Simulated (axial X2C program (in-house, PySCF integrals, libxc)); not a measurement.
# What spin–orbit coupling does to BeAt⁺

Calculated with an in-house relativistic program for diatomic molecules. Spin-free means the one-electron spin-free X2C Hamiltonian; two-component (2c) means X2C with spin–orbit coupling and atomic mean-field two-electron Coulomb and Gaunt terms, so the difference of the two also holds small scalar two-electron terms. Basis: At dyall-cv3z [12s14p10d5f1g], Be dyall-cv3z [8s8p3d1f] (cores contracted in-house); Gaussian nuclei, density fitting, unrestricted open shells. Masses: At 209.987 u, Be 9.012 u.

Spin-free state: M_S = 0, Λ = 0 (closed shell); fragments At + Be+.

```tsv
level	Re (Å)	ωe (cm⁻¹)	De (eV)	μ (D)
PBE0	2.153	691.1	3.366	8.11
HF	2.169	679.3	1.981	9.06
MP2	2.161	704.0	3.267	n/a
CCSD	2.167	683.0	3.221	n/a
CCSD(T)	2.168	685.5	3.354	n/a
PBE50	2.144	705.9	3.211	8.45
```

Correlated methods: 8 electrons correlated (number of frozen shells: At 5 s, 4 p, 3 d, 1 f; Be 1 s), 212 virtual spin orbitals or spinors in MP2, 90 natural virtuals in coupled cluster.

Dipoles are positive if Be is the positive end and refer to the centre of mass.

Two-component determinant lowest at the distance of the search:

Ω = 0 (closed shell); fragments At + Be+ for PBE0, HF, MP2, PBE50; At+ + Be for CCSD, CCSD(T).

| level | Re (Å) | ωe (cm⁻¹) | De (eV) | μ (D) |
| --- | --- | --- | --- | --- |
| PBE0 | 2.200 | 598.7 | 2.774 | 7.53 |
| HF | 2.217 | 581.9 | 1.370 | 8.47 |
| MP2 | 2.199 | 631.1 | 2.649 | n/a |
| CCSD | 2.212 | 590.3 | 2.315 | n/a |
| CCSD(T) | 2.213 | 596.4 | 2.468 | n/a |
| PBE50 | 2.185 | 620.0 | n/a | 7.90 |

Q: From the two tables, how do the constants change at the CCSD(T) level (2c against spin-free)?

A: At the CCSD(T) level Re rises by 0.045 Å and ωe drops by 89.1 cm⁻¹; De is not compared, since the atomic limits differ or miss part of their spin–orbit lowering.

The state is one determinant whose occupation by symmetry is held fixed; it was picked as the lowest of a PBE0 search that is not exhaustive. Closed shells are restricted here (equal orbitals for both partners); the stretched side of such a curve lies too high. De is counted from the lowest determinant-based energies of the atoms at the same level, without counterpoise correction. De is not given where an atomic determinant may have missed its ground term or J level, or where the truncated virtual space spoils (T). Coupled cluster ran in a truncated set of natural virtual spinors; the MP2 energy of the rest was added. (T) has no such correction and the atoms are truncated less, which lowers De at CCSD(T) by a hundredth of an eV or more. Without a current term, density functionals place determinants with orbital angular momentum somewhat too high. With the outer-core shells frozen, correlated bond lengths of heavy atoms tend to come out a few hundredths of an ångström too long.

Timing: 10 timed runs behind this (inputs of 2 atoms) took 3.5 to 20 s of wall time each (median 7.6 s), on one thread of Arm Neoverse V1. The hosts were shared with other jobs, which can slow a run.
